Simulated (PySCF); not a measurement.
**Computed vibrations of [La(HCOO)]2+**

[La(HCOO)]2+ (singlet). PySCF 2.14.0, RKS BP86, La lcecp-1-SVP with ECP46, O def2-SVP, C def2-SVP, H def2-SVP; non-relativistic Hamiltonian with scalar-relativistic core potentials where named; density fitting; no spin-orbit coupling. Central differences of gradients.

```xyz
5

La    0.0000    0.0000   -0.5425
O     1.1014    0.0000    1.4516
O    -1.1014    0.0000    1.4516
C     0.0000    0.0000    2.1366
H     0.0000    0.0000    3.2529
```

Run from Python with OMP_NUM_THREADS=2. Where DIIS fails, smearing, a level shift and second-order steps follow.
It took 47 s on 2 threads of Arm Neoverse V1 (shared host).

(1) What are the harmonic wavenumbers and infrared intensities?

(2) Is this a minimum?

Answers

(1) Modes are labelled in C2v; negative numbers are unstable modes, those under 60 cm⁻¹ near the noise; a finer grid moves soft modes by up to 10 cm⁻¹.
| cm⁻¹ | km/mol | symmetry |
| --- | --- | --- |
| 221 | 44.7 | b1 |
| 282 | 3.3 | b2 |
| 389 | 37.6 | a1 |
| 796 | 79.3 | a1 |
| 1025 | 0.6 | b1 |
| 1216 | 136.8 | b2 |
| 1314 | 177.8 | a1 |
| 1396 | 99.3 | b2 |
| 3050 | 26.2 | a1 |

(2) Yes. Ideal gas at 298.15 K and 1 bar: S = 295.9 J/(mol K), Cp = 60.3 J/(mol K), H − H(0 K) = 13.7 kJ/mol (rigid rotor, harmonic modes, spin degeneracy alone).
